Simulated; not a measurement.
Excited configurations of neutral curium: one electron is placed in a higher orbital outside [Rn] 5f7 7s2. The ground configuration is [Rn] 5f7 6d1 7s2. All-electron calculation, scalar-relativistic Kohn-Sham, PBE, spin-polarised, spherical densities, finite nucleus; open shells are filled with parallel spins first (spin-orbit coupling, left out, can overturn this in heavy ions); Fermi nuclear charge, rms radius 5.8153 fm. Program: a radial shooting solver on a logarithmic mesh with Libxc functionals. Excitation = E - E(ground); binding = E(ion) - E, where the ion is the core of charge +1; n* = 1/sqrt(2 binding) in atomic units, and the quantum defect is n - n*.

outer orbital  excitation (eV)  binding (eV)     n*  quantum defect  eigenvalue (eV)
6f                       4.683         0.983  3.720           2.280           -0.470
7p                       1.620         4.046  1.834           5.166           -2.190
7d                       4.073         1.594  2.922           4.078           -0.810
7f                       4.969         0.698  4.416           2.584           -0.404

The Delta-SCF ionisation energy is 5.666 eV (NIST Atomic Spectra Database: 5.992 eV, measured). Self-interaction in the functional shifts the binding energies and quantum defects, so they are the method's values and not measured ones. Open shells are spherical and high-spin; term and fine-structure splittings are not resolved. Spin-orbit splitting is averaged out at the scalar-relativistic level.

Run times: 6 timed runs behind this took 0.33 to 0.66 s of wall time each (median 0.4 s), on one thread (processor not recorded).
